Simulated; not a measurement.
`NB(F)[SiH3]` + `C[SiH](F)Cl` → `NBF` + `F[SiH](Cl)C[SiH3]`  (redistribution)

Isolated molecules relaxed with PBE0-D4/def2-TZVP; ΔE leaves out vibrations. CCSD(T)/CBS is the MP2 limit (def2-TZVPP, def2-QZVPP) plus CCSD(T) − MP2 in def2-TZVPP, frozen cores. This one scheme is used for every species. Functionals use def2-TZVPP. B3LYP here is the variant with VWN-RPA as its local correlation; programs differ in this. Each species was taken in one conformer, which may not be the lowest.

Question: Is it downhill or uphill in electronic energy at CCSD(T)/CBS, and by how much? (An estimate is asked.)

Answer: The calculation gave: Downhill: ΔE = -24.4 kJ/mol.

Question: What do these levels give: PBE-D4, B3LYP-D4, ωB97X-V, B2PLYP, HF/def2-TZVPP, MP2/def2-TZVPP, CCSD/def2-TZVPP, CCSD(T)/def2-TZVPP, HF/def2-QZVPP, MP2/def2-QZVPP, MP2/CBS(def2), CCSD/CBS(def2)? (Estimate.)

Answer: The calculation gave: PBE-D4 -12.6, B3LYP-D4 -20.7, ωB97X-V -20.8, B2PLYP -22.1, HF/def2-TZVPP -27.4, MP2/def2-TZVPP -30.8, CCSD/def2-TZVPP -24.1, CCSD(T)/def2-TZVPP -23.8, HF/def2-QZVPP -28.0, MP2/def2-QZVPP -31.4, MP2/CBS(def2) -31.5, CCSD/CBS(def2) -24.8 kJ/mol.

Largest T1 diagnostic among the species: 0.013.

From PBE to PBE0 (25 % exact exchange), in def2-TZVPP and without D4, ΔE moves by −5.1 kJ/mol. The D4 term adds −4.0 kJ/mol with B3LYP and −2.3 kJ/mol with PBE0; it sums over pairs of atoms, weighted by their polarisabilities, and B3LYP, whose exchange is more repulsive, gets the larger term.

Wall-clock times of runs on species here (6 to 11 atoms): PBE0-D4/def2-TZVPP single point (4 runs), 0.45 to 4.2 s each on 2 to 4 threads; wB97X-V/def2-TZVPP single point (4 runs), 1.1 to 10 s each on 2 to 4 threads; MP2/def2-QZVPP single point (3 runs), 17 to 26 s each on 2 to 4 threads; CCSD(T)/def2-QZVPP single point, 2.8 min on 2 threads. They ran on Arm Neoverse V1 or Arm Neoverse V2 (where recorded). Some hosts were shared with other jobs. The program was a development build.
